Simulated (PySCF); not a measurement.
Method: PBE-D3(BJ)/def2-TZVP // PBE-D3(BJ)/def2-SVP (PySCF). Isolated molecules, 0 K electronic values unless said otherwise. One relaxed conformer stands for a flexible species; it need not be the lowest. 

Reference species: [Au(CO)(OH)] (neutral, multiplicity 1).

```
Property               Value
-------------------  -------
HOMO–LUMO gap        3.36 eV
coordination number        2
```

Changed species: [Au(H2O)(Cl)] (L = H2O, X = Cl; the reference has L = CO, X = OH).

**Question.** What does the change do to the HOMO–LUMO gap and coordination number?

**Answer.** the HOMO–LUMO gap falls by 0.19 eV, to 3.17 eV; the coordination number hardly moves.
